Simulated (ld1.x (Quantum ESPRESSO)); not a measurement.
Logarithmic derivatives: plutonium, TM semilocal

- Element: Pu (Z = 94)
- Generator: ld1.x (Quantum ESPRESSO) 7.5
- Type: norm-conserving Troullier–Martins (semilocal form)
- Functional: PBE
- Relativity: scalar-relativistic
- Frozen core: [Xe] 4f14 5d10
- Valence charge: 16
- Reference configuration: 5f6 6s2 6p6 6d0 7s0.5 7p0 (charge +1.5)
- Partial waves: 6s (bound): rc 2.40 bohr; 6p (bound): rc 3.00 bohr; 5f (bound): rc 1.60 bohr; 6d (bound, empty): rc 2.45 bohr
- Local potential: the d channel
- Core correction: none

Occupied shells without a wave of their own: 7s. They enter only through the test configuration that unscreens the potential.

The phase is arctan(r·u′/u) with u = r·R(r), unwrapped; energies in Ry, scanned from -6 to 5 Ry. A pole is an energy at which the radial function vanishes at the test radius. The pseudo phase is shifted by a multiple of π to meet the all-electron one at the reference energy, and phase errors are pseudo minus all-electron; the curves can meet again beyond the range given. Levels narrower than the energy grid can be missing from the lists of poles.

| channel | radius (bohr) | reference energy (Ry) | poles, all-electron | poles, pseudo | unbroken range about the reference energy with phases within 0.05 rad | phase error 1 Ry above the reference energy (rad) |
| --- | --- | --- | --- | --- | --- | --- |
| s | 3.24 | -4.32 | -4.29, 1.05 | -4.29, -0.17, 4.43 | below -2.0 | -0.003 |
| p | 3.24 | -2.36 | -2.23, 2.62 | -2.23, 1.78 | below -0.8 | -0.015 |
| d | 3.24 | -0.73 | -0.01 | -0.01, 4.66 | below 1.6 | -0.002 |
| f | 3.24 | -0.85 | -0.78, 2.70 | -0.78, 2.75 | below 4.5 | +0.003 |

Note: ghost state, extra bound levels that the all-electron valence spectrum of the same l lacks: p at -7.7 eV; the semilocal form is local in each channel, so this says nothing of the separable form that plane-wave codes build from it. A true bound ghost makes a file unfit for plane-wave use. The potential misses its own reference levels by up to 2.8 eV, so it is not fit for use.

Phases in the s channel:

```tsv
E (Ry)	all-electron	pseudo
-6.00	1.424	1.423
-5.48	1.413	1.412
-4.96	1.396	1.396
-4.44	1.321	1.320
-3.92	-1.744	-1.745
-3.40	-1.777	-1.780
-2.88	-1.813	-1.820
-2.36	-1.867	-1.885
-1.84	-1.967	-2.035
-1.32	-2.229	-2.769
-0.80	-3.326	-4.386
-0.28	-4.329	-4.681
0.24	-4.573	-4.803
0.76	-4.675	-4.917
1.28	-4.739	-5.130
1.80	-4.791	-6.088
2.32	-4.847	-7.398
2.84	-4.925	-7.658
3.36	-5.078	-7.756
3.88	-5.606	-7.811
4.40	-7.085	-7.852
4.92	-7.543	-7.887
```

The phases are scanned on a grid, which can step over a narrow ghost, so a range of agreement may be shorter than given.

The run behind this took 2.4 s on one thread (processor not recorded).
